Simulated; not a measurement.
Reactions of CH$_{8}$AlGeN (`[NH2][AlH][CH2][GeH3]`).

Gas-phase electronic energies from the program, PBE0-D4/def2-TZVP geometries. CBS: MP2 limit from def2 TZ/QZ plus the TZ coupled-cluster correction, frozen cores. This one scheme is used for every species. def2 core potentials past Kr. For Ge, Te outer-core shells are correlated without core-valence functions, which leaves a few kJ/mol of doubt a bond. Scalar relativity is left out up to krypton. One conformer a species, not always the lowest.

(1) Order these by ΔE at CCSD(T)/CBS, lowest first. (Best estimate.)
A. `[NH2][AlH][CH2][GeH3]` + `C[NH][GeH]([F])[Cl]` → `[F][GeH]([Cl])[GeH3]` + `CN[CH2][AlH][NH2]`
B. `[NH2][AlH][CH2][GeH3]` + CH₃OH → `C[O][AlH][NH2]` + `[CH3][GeH3]`
C. `[NH2][AlH][CH2][GeH3]` + `CC([SiH3])=S` → `C[C](=S)[GeH3]` + `[NH2][AlH][CH2][SiH3]`
D. `[NH2][AlH][CH2][GeH3]` + H₂Te → `[GeH3][CH2][TeH]` + `[NH2][AlH2]`
E. `[NH2][AlH][CH2][GeH3]` + `[SiH3]N[SiH3]` → `[NH2][AlH][N]([SiH3])[SiH3]` + `[CH3][GeH3]`
F. `[NH2][AlH][CH2][GeH3]` + `CNN` → `C[NH][AlH][NH2]` + `N[CH2][GeH3]`
G. `[NH2][AlH][CH2][GeH3]` + `CNCC=S` → `S=C[CH2][GeH3]` + `CN[CH2][AlH][NH2]`
H. `[NH2][AlH][CH2][GeH3]` + `C=[CH][AlH2]` → `C=[CH][AlH][NH2]` + `[AlH2][CH2][GeH3]`

Largest T1 diagnostic: 0.016, for `CC([SiH3])=S`.

## Answers

(1) F (-1.48 eV), B (-1.26 eV), E (-0.99 eV), C (-0.07 eV), H (+0.05 eV), G (+0.27 eV), D (+0.46 eV), A (+0.83 eV).

Wall-clock times of runs on species here: PBE0-D4/def2-TZVP vibrational analysis (16 runs), 1.5 s to 3.8 min each. They ran on 2 to 4 threads of various AMD EPYC, Arm Neoverse and Intel Xeon processors (where recorded), plus one NVIDIA H100 GPU for one of the runs. Some shared hosts and GPUs; development build.
